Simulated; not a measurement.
Reactions of Cl2F2GeH2SSi (`F[Si](F)(Cl)[S][GeH2][Cl]`).

Computed with an electronic-structure code on PBE0-D4/def2-TZVP structures; ΔE is electronic, products minus reactants. CBS: MP2 limit from def2 TZ/QZ plus the TZ coupled-cluster correction, frozen cores. This one scheme is used for every species, atoms too. Functionals use def2-TZVPP. No spin–orbit coupling; open shells (•) take unrestricted orbitals. Spin–orbit coupling would lower the free atoms: a little for Cl, F, S, Si; clearly for Ge. For Br, Ge outer-core shells are correlated without core-valence functions, so the limit isn't a true one: a few kJ/mol of doubt a bond, and 10 to 20 or more in all where bonds break to atoms. Scalar relativity is left out up to krypton. Each species was taken in one conformer, which may not be the lowest.

```csv
reaction,CCSD(T)/CBS(def2) (kJ/mol)
`F[Si](F)(Cl)[S][GeH2][Cl]` + NH₃ → `N[Si](F)(F)Cl` + `[SH][GeH2][Cl]`,?
`F[Si](F)(Cl)[S][GeH2][Cl]` + `Cl[SiH2]Br` → `[Cl][GeH2][Br]` + `F[Si](F)(Cl)S[SiH2]Cl`,?
`F[Si](F)(Cl)[S][GeH2][Cl]` + H₂ → `F[SiH](F)Cl` + `[SH][GeH2][Cl]`,41
`F[Si](F)(Cl)[S][GeH2][Cl]` + `[NH2][GeH2][Cl]` → `F[Si](F)(Cl)[NH][GeH2][Cl]` + `[SH][GeH2][Cl]`,-19
`F[Si](F)(Cl)[S][GeH2][Cl]` → `[S][GeH2][Cl]`• + `F[Si](F)Cl`•,412
`F[Si](F)(Cl)[S][GeH2][Cl]` → `[Cl][GeH2]`• + `F[Si](F)([S])Cl`•,357
`F[Si](F)(Cl)[S][GeH2][Cl]` + `CO[SiH3]` → `F[Si](F)(Cl)O[SiH3]` + `C[S][GeH2][Cl]`,-120
`F[Si](F)(Cl)[S][GeH2][Cl]` → 2 Cl• + 2 F• + Ge• + 2 H• + S• + Si•,3156
`F[Si](F)(Cl)[S][GeH2][Cl]` + HCl → `F[Si](F)(Cl)Cl` + `[SH][GeH2][Cl]`,?
`F[Si](F)(Cl)[S][GeH2][Cl]` + HBr → `[Cl][GeH2][Br]` + `F[Si](F)(S)Cl`,-25
```

**Question.** Fill in the missing values. (An estimate is asked.)

**Answer.** The calculation gave: `F[Si](F)(Cl)[S][GeH2][Cl]` + NH₃ → `N[Si](F)(F)Cl` + `[SH][GeH2][Cl]`: -10.3 kJ/mol; `F[Si](F)(Cl)[S][GeH2][Cl]` + `Cl[SiH2]Br` → `[Cl][GeH2][Br]` + `F[Si](F)(Cl)S[SiH2]Cl`: +4.9 kJ/mol; `F[Si](F)(Cl)[S][GeH2][Cl]` + HCl → `F[Si](F)(Cl)Cl` + `[SH][GeH2][Cl]`: -30.5 kJ/mol.

Largest T1 diagnostic: 0.013, for `F[Si](F)Cl`•.

Wall-clock times of runs on species here (2 to 10 atoms): PBE0-D4/def2-TZVPP single point (22 runs), 0.05 to 16 s each on 2 to 4 threads, plus one NVIDIA H100 GPU for 3 of the runs; PBE0-D4/def2-TZVP vibrational analysis (18 runs), 0.15 s to 2.9 min each on 2 to 4 threads, plus one NVIDIA H100 GPU for one of the runs. They ran on various AMD EPYC, Arm Neoverse and Intel Xeon processors (where recorded). Some hosts and some GPUs were shared, and the program was a development build.
